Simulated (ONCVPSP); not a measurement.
## Er (Z = 68): ONCV pseudisation with PBEsol, fully relativistic reference atom.

- Element: Er (Z = 68)
- Generator: ONCVPSP 4.0.1
- Type: optimised norm-conserving Vanderbilt (ONCV)
- Functional: PBEsol
- Relativity: fully relativistic
- Frozen core: [Kr] 4d10 4f11
- Valence charge: 11
- Reference configuration: 5s2 5p6 5d1 6s2
- Partial waves: 5s+6s: rc 1.90 bohr, ncon 4, nbas 8, qcut 8.4 1/bohr, 2 projectors; 5p: rc 1.45 bohr, ncon 5, nbas 8, qcut 6.6 1/bohr, 2 projectors, debl 1.2 Ha; 5d: rc 2.45 bohr, ncon 4, nbas 9, qcut 3.3 1/bohr, 2 projectors, debl 1.1 Ha; f scattering state at 0.19 Ha: rc 2.20 bohr, ncon 5, nbas 9, qcut 5.5 1/bohr, 2 projectors, debl 1.5 Ha
- Local potential: polynomial inside 1.25 bohr (lpopt 5, dvloc0 0 Ha)
- Core correction: Teter function, fcfact 1.5, rcfact 1.6

Open shells are filled in proportion to 2j + 1.

All-electron outer shells of the reference configuration (PBEsol, scalar-relativistic, ld1.x):

```json
{"shell": "5s", "level (eV)": "-56.05", "outermost node (bohr)": "0.60", "outermost maximum (bohr)": "1.10"}
{"shell": "5p", "level (eV)": "-29.77", "outermost node (bohr)": "0.65", "outermost maximum (bohr)": "1.26"}
{"shell": "4f", "level (eV)": "-9.51", "outermost node (bohr)": "–", "outermost maximum (bohr)": "0.51"}
{"shell": "6s", "level (eV)": "-4.43", "outermost node (bohr)": "1.49", "outermost maximum (bohr)": "3.18"}
{"shell": "5d", "level (eV)": "-2.11", "outermost node (bohr)": "0.73", "outermost maximum (bohr)": "1.88"}
```

(1) Does this generation succeed?

## Answers

(1) No. ONCVPSP 4.0.1 stopped with "ERROR pspot: first pseudo wave function has node, program will stop": the optimised pseudo-wave of the first projector has a node, so the radial equation cannot be inverted for a potential. It happened in the f channel.

Run time: the ONCVPSP run behind this lasted 3.8 s of wall time on one thread (processor not recorded).
